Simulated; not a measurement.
Two isomers of B2H6OSi: A = `BO[SiH2]B`, B = `BB[SiH2]O`.

Program: an electronic-structure code. Geometries: PBE0-D4/def2-TZVP. ΔE: electronic, gas phase. CCSD(T)/CBS is the MP2 limit (def2-TZVPP, def2-QZVPP) plus CCSD(T) − MP2 in def2-TZVPP, frozen cores. DFT in def2-TZVPP. B3LYP here is the variant with VWN-RPA as its local correlation; programs differ in this. Each species was taken in one conformer, which may not be the lowest. Close contacts that the SMILES don't draw, and that count in the energies: H···B 1.34 Å in `BB[SiH2]O`.

(1) Which is lower in electronic energy at CCSD(T)/CBS, and by how much? (Best estimate.)

(2) Give E(B) − E(A) in kJ/mol with MP2/def2-TZVPP, r2SCAN-D4, BLYP-D4, LDA (SPW92), B2PLYP, B3LYP-D4, PBE-D4. (An estimate is asked.)

(3) Does the order hold for the free energy at 298.15 K (harmonic terms from PBE0-D4)? (Best estimate.)

Largest T1 diagnostic: 0.013.

Results:

(1) The program gave: A, by 106.7 kJ/mol.

(2) The calculation gave: MP2/def2-TZVPP 103.6, r2SCAN-D4 88.9, BLYP-D4 116.7, LDA (SPW92) 45.2, B2PLYP 123.4, B3LYP-D4 125.1, PBE-D4 72.8. None reverses the order clearly.

(3) The calculation gave: Yes: G(B) − G(A) = +112.2 kJ/mol, for one conformer each. Modes under 60 cm⁻¹, often nearly free rotors, make the harmonic entropy too high.

From PBE to PBE0 (25 % exact exchange), in def2-TZVPP and without D4, E(B) − E(A) moves by +15.2 kJ/mol. At CCSD(T), def2-SVP lies +40.4 kJ/mol from the extrapolated value and def2-TZVPP +7.9 kJ/mol.

Wall times of runs on species here (10 atoms): BLYP-D4/def2-TZVPP single point (2 runs), 2.4 to 2.7 s each; PBE0-D4/def2-TZVPP single point (2 runs), 2.8 to 3 s each; MP2/def2-QZVPP single point (2 runs), 19 to 24 s each; PBE0-D4/def2-TZVP vibrational analysis (2 runs), 1.9 to 2.2 min each. They ran on 2 threads of Arm Neoverse V2. The hosts were shared, and the program was a development build.
